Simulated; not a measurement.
Rg, 111 electrons, occupied as [Rn] 5f14 6d10 7s0.5 7p0.5 (fractional occupations, a model configuration). All-electron calculation, Dirac Kohn-Sham, exchange-only LDA, spin-unpolarised, spherical densities, finite nucleus; open shells fill j = l - 1/2 first; Fermi nuclear charge, rms radius 6.05 fm (estimated from 0.836 A^(1/3) + 0.57 fm). Program: a radial shooting solver on a logarithmic mesh with Libxc functionals. Some entries of the table are withheld. Estimate them.

orbital  occ.  eigenvalue (hartree)  <r^2> (bohr^2)
1s1/2       2             -6856.596       0.0001458
2s1/2       2             -1386.472        0.002073
2p1/2       2             -1351.556             (1)
2p3/2       4             -973.5022             (2)
3s1/2       2             -370.1155         0.01368
3p1/2       2             -352.7548         0.01194
3p3/2       4             -261.5911         0.01791
3d3/2       4             -233.9533         0.01311
3d5/2       6             -218.1752         0.01463
4s1/2       2             -104.7945         0.06162
4p1/2       2             -96.27385         0.05973
4p3/2       4             -70.40716         0.08396
4d3/2       4                   (3)         0.07979
4d5/2       6                   (4)         0.08671
4f5/2       6             -35.20919         0.07451
4f7/2       8             -33.97222         0.07755
5s1/2       2             -26.68811          0.2390
5p1/2       2             -22.88737          0.2481
5p3/2       4             -15.51198          0.3463
5d3/2       4              -9.95000          0.3932
5d5/2       6              -8.90099          0.4286
6s1/2       2              -4.57569           1.015
6p1/2       2              -3.23157           1.170
5f5/2       6              -2.38488          0.6113
5f7/2       8              -2.17059          0.6425
6p3/2       4              -1.75677           1.801
7s1/2     0.5              -0.29595           7.603
6d3/2       4              -0.28738             (5)
6d5/2       6              -0.18650             (6)
7p1/2     0.5              -0.07570           15.43
7p3/2       0              -0.01325           47.81

Answer. 
(1) 2p1/2 <r^2> (bohr^2): 0.001337
(2) 2p3/2 <r^2> (bohr^2): 0.002485
(3) 4d3/2 eigenvalue (hartree): -57.02278
(4) 4d5/2 eigenvalue (hartree): -52.80144
(5) 6d3/2 <r^2> (bohr^2): 3.653
(6) 6d5/2 <r^2> (bohr^2): 4.536

Time and hardware: the run behind this took 0.29 s (wall time) on one thread of Arm Neoverse N1. The host was shared with other jobs.
